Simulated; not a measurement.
H I, configuration 2p1 (not the ground configuration). All-electron calculation, scalar-relativistic Kohn-Sham, Wu-Cohen GGA, spin-unpolarised, spherical densities, finite nucleus; Gaussian nuclear charge, rms radius 0.8783 fm; without spin polarisation the odd electron is poorly described. Program: a radial shooting solver on a logarithmic mesh with Libxc functionals.

Normalised radial functions P(r) = r R(r), r in bohr:

r            1s
0.05008  0.0899
0.0602   0.1070
0.07295  0.1280
0.08768  0.1517
0.1062   0.1804
0.1277   0.2123
0.1547   0.2504
0.186    0.2918
0.2254   0.3401
0.2709   0.3908
0.3282   0.4474
0.3945   0.5037
0.478    0.5621
0.5746   0.6145
0.6907   0.6597
0.8369   0.6957
1.006    0.7154
1.219    0.7109
1.465    0.6758
1.775    0.6093
2.134    0.5208
2.586    0.4105
3.108    0.3001
3.766    0.1948
4.527    0.1143
5.485    0.0565
6.593    0.0239
7.925    0.0080
9.602    0.0020
11.54    0.0004
13.98    0.0000
16.81    0.0000

1s (empty): eigenvalue -10.643 eV, 0 radial nodes, <r> = 1.58 bohr, 90 % of the charge inside 2.80 bohr.

Timing: the run behind this needed 0.04 s on one thread (processor not recorded).
